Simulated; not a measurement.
Q: Pa2.375+, configuration [Xe] 4f14 5d10 5f2 6s1.625 6p6 6d1 (fractional occupations, a model configuration). Method: scalar-relativistic Kohn-Sham, LDA (Slater exchange, Perdew-Wang correlation), spin-unpolarised, spherical densities, finite nucleus; Fermi nuclear charge, rms radius 5.6995 fm; computed with a radial shooting solver on a logarithmic mesh with Libxc functionals. Some entries of the table are withheld. Estimate them.

| orbital | occ. | eigenvalue (eV) | r(max) (bohr) |
|---|---|---|---|
| 1s | 2 | -112823.0 | 0.008298 |
| 2s | 2 | -21025.55 | 0.04917 |
| 2p | 6 | -17555.65 | 0.04185 |
| 3s | 2 | (1) | 0.1391 |
| 3p | 6 | -4334.926 | 0.1415 |
| 3d | 10 | -3477.674 | 0.1155 |
| 4s | 2 | -1353.109 | 0.3098 |
| 4p | 6 | -1036.983 | 0.3306 |
| 4d | 10 | -712.8357 | 0.3338 |
| 4f | 14 | -367.2183 | 0.2904 |
| 5s | 2 | -312.2311 | 0.6459 |
| 5p | 6 | -214.8112 | 0.7176 |
| 5d | 10 | -111.0213 | (2) |
| 6s | 1.625 | -63.2952 | 1.379 |
| 6p | 6 | -39.6044 | 1.641 |
| 5f | 2 | -19.8050 | 1.105 |
| 6d | 1 | -17.6062 | 2.289 |

A: 
(1) 3s eigenvalue (eV): -5301.433
(2) 5d r(max) (bohr): 0.8153

The calculation behind this took 0.23 s on one thread (processor not recorded).
